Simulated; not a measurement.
A set of 12 reactions (group exchange), with CCSD(T)/CBS values in kJ/mol:

```csv
reaction,ΔE
`BCC[SiH2]C` + `CCC(=O)OC` → `BCC[SiH3]` + `CCOC(=O)CC`,28.9
`F[SiH](F)Br` + `CN(C)[SiH2]O` → `CN([SiH2]O)[SiH](F)F` + `CBr`,-0.8
`[AlH2][S][SnH3]` + `[CH3][SnH2][SiH3]` → `[CH3][SnH]([AlH2])[SiH3]` + `[SH][SnH3]`,85.8
`CNC(=O)[SiH2]Cl` + `[CH3][GaH][CH2]F` → `F[CH2][GaH][SiH2]Cl` + `CNC(C)=O`,-4.2
`B[SiH](C)CC` + `CC1CC1` → `BC1(C)CC1` + `CC[SiH2]C`,-54.5
`C[Si]([SiH3])(Cl)Cl` + `C#C` → `C#C[Si](C)(Cl)Cl` + SiH₄,-40.7
`F[SiH](Cl)C[SiH3]` + `C#[C][GeH3]` → `F[SiH](Cl)C#[C][GeH3]` + `C[SiH3]`,-24.5
`S[SiH](S)Cl` + `CC(Cl)I` → `C[SiH](S)S` + `ClC(Cl)I`,144.2
`[BH2][SnH2][C]#C` + `CC(F)Br` → `C#[C][SnH2][CH3]` + `BC(F)Br`,-42.3
`[CH3][AlH][BH]O` + `C=N` → `N=CBO` + `[CH3][AlH2]`,-64.7
`[SiH3]C#CS[SiH3]` + `[AlH2][NH][SiH3]` → `[AlH2][NH][SiH2][SiH3]` + `C#CS[SiH3]`,45.2
`CBC(C)Cl` + `CCCCCC` → `CCCC(C)CC` + `BC(C)Cl`,38.4
```

Gas-phase electronic energies from the program, PBE0-D4/def2-TZVP geometries. CBS: MP2 limit from def2 TZ/QZ plus the TZ coupled-cluster correction, frozen cores. This one scheme is used for every species. DFT in def2-TZVPP. B3LYP here is the variant with VWN-RPA as its local correlation; programs differ in this. def2 core potentials past Kr. For Br, Ga, Ge, I, Sn outer-core shells are correlated without core-valence functions, which leaves a few kJ/mol of doubt a bond. Scalar relativity is left out up to krypton. Each species was taken in one conformer, which may not be the lowest. Close contacts that the SMILES don't draw, and that count in the energies: Br···B 2.28 Å in `BC(F)Br`; Cl···B 2.30 Å in `CBC(C)Cl`; Cl···B 2.13 Å in `BC(C)Cl`.

(1) Give the mean, mean absolute and largest difference (level minus CCSD(T)/CBS, kJ/mol) for: r2SCAN-D4, PBE0-D4, B2PLYP, PBE, r2SCAN, PBE0, B3LYP, HF/def2-TZVPP, MP2/def2-TZVPP, CCSD/def2-TZVPP, HF/def2-QZVPP, MP2/def2-QZVPP, SCS-MP2/def2-QZVPP, HF/CBS(def2). (Best estimate.)

The largest T1 diagnostic in the set is 0.015, for `CNC(=O)[SiH2]Cl` (customary mark 0.02).

CCSD(T)/CBS is a level of theory with its own doubt, and the functionals carry their triple-zeta basis error, so these figures describe this set and don't rank the functionals.

Answers

(1) The calculation gave: 
| level | mean | mean absolute | largest |
| --- | --- | --- | --- |
| r2SCAN-D4 | -0.8 | 2.7 | -8.5 |
| PBE0-D4 | -0.6 | 5.0 | -11.1 |
| B2PLYP | -0.9 | 2.3 | -6.3 |
| PBE | -1.9 | 7.3 | -12.4 |
| r2SCAN | -0.8 | 2.7 | -8.3 |
| PBE0 | -0.6 | 5.1 | -11.8 |
| B3LYP | -0.8 | 3.2 | -7.7 |
| HF/def2-TZVPP | 3.0 | 9.9 | 30.0 |
| MP2/def2-TZVPP | -1.2 | 5.1 | -12.1 |
| CCSD/def2-TZVPP | 0.3 | 2.6 | 7.8 |
| HF/def2-QZVPP | 3.0 | 9.9 | 29.8 |
| MP2/def2-QZVPP | -0.8 | 5.0 | 10.4 |
| SCS-MP2/def2-QZVPP | -0.3 | 4.1 | 11.4 |
| HF/CBS(def2) | 3.0 | 9.9 | 29.8 |

Wall-clock times of runs on species here (4 to 23 atoms): PBE0-D4/def2-TZVPP single point (48 runs), 0.4 to 10 s each on 2 to 4 threads, plus one NVIDIA H100 GPU for 5 of the runs; r2SCAN-D4/def2-TZVPP single point (48 runs), 0.65 to 15 s each on 2 to 4 threads, plus one NVIDIA H100 GPU for 5 of the runs; CCSD(T)/def2-QZVPP single point (4 runs), 10 s to 6.2 min each on 2 threads; PBE0-D4/def2-TZVP relaxation (48 runs), 2 s to 4.4 min each on 2 to 4 threads, plus one NVIDIA H100 GPU for 7 of the runs; CCSD(T)/def2-TZVPP single point (48 runs), 1 s to 15 min each on 2 to 4 threads, plus one NVIDIA H100 GPU for 7 of the runs; PBE0-D4/def2-TZVP vibrational analysis (33 runs), 6 s to 4.7 min each on 2 to 4 threads, plus one NVIDIA H100 GPU for 2 of the runs. They ran on various AMD EPYC, Arm Neoverse and Intel Xeon processors (where recorded). Some hosts and some GPUs were shared, and the program was a development build.
